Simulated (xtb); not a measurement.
xtb input:

```bash
xtb mol.xyz --gfn 2 --ohess tight --chrg -1 --uhf 0
```
mol.xyz:
```
10

C     -0.10261187    -0.29901059    -0.49569138
C     -1.31405655    -0.39951012     0.48275918
Cl    -1.91654244     1.21852544     0.87471460
C      1.08800135     0.40066262     0.06341701
Cl     1.87446311    -0.50672084     1.43548982
H      0.18564953    -1.32631158    -0.75840605
H     -0.47317437     0.20441520    -1.36678881
H     -2.05695403    -1.03014935     0.04112465
H      1.83623284     0.46351008    -0.69915484
H      0.91548418     1.41125552     0.42777880
```

Problem. What final total energy does it print?

Solution. -18.21985 Eh (GFN2-xTB).

It need not be the lowest isomer of its formula. Whether it binds its extra electron was not tested at this geometry.
